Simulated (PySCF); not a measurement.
Two species compared at the same levels of theory.

First species: Isopropenyloxytrimethylsilane, C6H14OSi.
SMILES: `C[Si](C)(C)OC(=C)C`

Second species: C7H10O2S.
SMILES with atom numbers: `[CH2:1]=[CH:2][CH2:3][O:4][C@@H:5]1[CH2:6][CH:7]=[CH:8][S@@:9]1=[O:10]` (hydrogens: H11, H12 on C1; H13 on C2; H14, H15 on C3; H16 on C5; H17, H18 on C6; H19 on C7; H20 on C8)

Levels: PBE0/pcSseg-1 for dipole moment, HOMO energy, LUMO energy and HOMO–LUMO gap; GFN2-xTB for rotational constant A and rotational constant C. Geometries: GFN2-xTB. Each structure is a single optimised conformer of the isolated species, non-relativistic unless stated; the electronic structure was computed with PySCF and density fitting.

The conformers computed, where there is a choice (atom-mapped SMILES and torsion angles):
- `[CH2:1]=[C:2]([CH3:3])[O:4][Si:5]([CH3:6])([CH3:7])[CH3:8]`: C1–C2–O4–Si5 5°, C2–O4–Si5–C6 60°
- `[CH2:1]=[CH:2][CH2:3][O:4][C@@H:5]1[CH2:6][CH:7]=[CH:8][S@@:9]1=[O:10]`: C1–C2–C3–O4 140°, C2–C3–O4–C5 175°, C3–O4–C5–C6 -176°

Values for the first species:

| Property | Result |
| --- | --- |
| Dipole moment | 0.34 D |
| HOMO energy | -6.61 eV |
| LUMO energy | 0.87 eV |
| HOMO–LUMO gap | 7.48 eV |
| Rotational constant A | 2.342 GHz |
| Rotational constant C | 0.985 GHz |

Question: Estimate the same properties for the second species, and the change in each.

Answer: 
```tsv
property	first	second	second less first
dipole moment	0.34 D	3.95 D	+3.61 D
HOMO energy	-6.61 eV	-6.43 eV	+0.18 eV
LUMO energy	0.87 eV	-0.72 eV	-1.59 eV
HOMO–LUMO gap	7.48 eV	5.71 eV	-1.77 eV
rotational constant A	2.342 GHz	2.538 GHz	+0.196 GHz
rotational constant C	0.985 GHz	0.576 GHz	-0.409 GHz
```

On the first: The dipole matches unit charges of opposite sign 0.07 Å apart (1 e·Å = 4.8032 D).

On the second: The dipole equals about 13.2 × 10⁻³⁰ C·m (1 D = 3.33564 × 10⁻³⁰ C·m).

Cost: of two timed runs behind this (PBE0/pcSseg-1 NMR shielding; inputs of 20 to 22 atoms), the shorter took 46 s of wall time and the longer 59 s, on one thread (processor not recorded).
